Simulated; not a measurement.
Consider the cleavage of the Si–Al bond: `C#C[SiH2][AlH2]` + `BO` → `BO[SiH2]C#C` + `[AlH3]`.

Program: an electronic-structure code. Geometries: PBE0-D4/def2-TZVP. ΔE: electronic, gas phase. CCSD(T)/CBS adds triple-zeta CCSD(T) − MP2 to the extrapolated MP2 energy (def2 sets, frozen cores). This one scheme is used for every species. Functionals use def2-TZVPP. Each species was taken in one conformer, which may not be the lowest.

`C#C[SiH2][AlH2]`:

```xyz
9

C    -1.695   -1.762   -0.047
C    -1.092   -0.808    0.383
Si   -0.079    0.629    0.898
Al    1.524    0.797   -0.956
H    -2.241   -2.604   -0.408
H     0.521    0.322    2.225
H    -0.984    1.800    1.059
H     1.166    1.655   -2.242
H     2.879   -0.029   -0.912
```

`BO`:

Cartesian coordinates in Å:
```
B -0.250 -0.079 -0.329
O 0.821 0.428 0.313
H -0.324 0.132 -1.504
H -1.080 -0.711 0.268
H 0.833 0.231 1.253
```

`BO[SiH2]C#C`:

```xyz
10

B    -0.287    2.173    0.326
O     0.465    1.144   -0.114
Si    0.685   -0.385    0.475
C    -0.117   -1.570   -0.648
C    -0.644   -2.375   -1.375
H    -0.936    2.057    1.332
H    -0.278    3.188   -0.311
H     2.139   -0.647    0.510
H     0.084   -0.502    1.825
H    -1.111   -3.083   -2.020
```

`[AlH3]`:

Z-matrix (Å, degrees):
```
Al
H 1 1.586
H 1 1.586 2 120.0
H 1 1.586 2 120.0 3 -179.9
```

Problem. Is it downhill or uphill in electronic energy at CCSD(T)/CBS, and by how much? (Estimate.)

Solution. The program gave: Downhill: ΔE = -81.1 kJ/mol.

Problem. What do these levels give: BLYP, RPA@PBE/def2-TZVPP, MP2/def2-SVP, SCS-MP2/def2-TZVPP, CCSD(T)/def2-TZVPP, HF/def2-QZVPP? (An estimate is asked.)

Solution. Computed: BLYP -73.3, RPA@PBE/def2-TZVPP -81.9, MP2/def2-SVP -77.0, SCS-MP2/def2-TZVPP -92.2, CCSD(T)/def2-TZVPP -80.0, HF/def2-QZVPP -108.9 kJ/mol.

Problem. What do rigid-rotor, harmonic-oscillator terms from PBE0-D4/def2-TZVP frequencies (298.15 K, 1 bar) make of the CCSD(T)/CBS value? (Estimate.)

Solution. The calculation gave: ΔZPE = -9.4 kJ/mol, ΔH = -90.9 kJ/mol, ΔS = -28 J/(mol·K), ΔG = -82.5 kJ/mol. Modes under 50 cm⁻¹ make the entropy rough.

Largest T1 diagnostic among the species: 0.014.

Leaving LDA and LC-ωPBE aside and taking each functional with its dispersion term where it has one, the values, not all of them listed here, spread over 38.6 kJ/mol, from BHLYP-D4 to PBE-D4. LDA lies −3.5 kJ/mol from PBE without D4. From BLYP to BHLYP (50 % exact exchange), in def2-TZVPP and without D4, ΔE moves by −18.3 kJ/mol. In def2-TZVPP, CCSD(T) changes the Hartree–Fock value by +26.5 kJ/mol (the triples alone add +3.6 kJ/mol) and MP2 changes it by +18.7 kJ/mol.

Wall-clock times of runs on species here (4 to 10 atoms): PBE-D4/def2-TZVPP single point (4 runs), 0.4 to 5.5 s each; BHLYP-D4/def2-TZVPP single point (4 runs), 0.35 to 6.5 s each; LC-wPBE/def2-TZVPP single point (2 runs), 3 to 6 s each; PBE0-D4/def2-TZVP relaxation (4 runs), 1.1 s to 2.5 min each; MP2/def2-QZVPP single point (2 runs), 23 to 40 s each; PBE0-D4/def2-TZVP vibrational analysis (4 runs), 6 s to 4.1 min each. They ran on 2 threads of Arm Neoverse N1 or Intel Xeon Platinum 8488C (where recorded). Some hosts were shared, and the program was a development build.
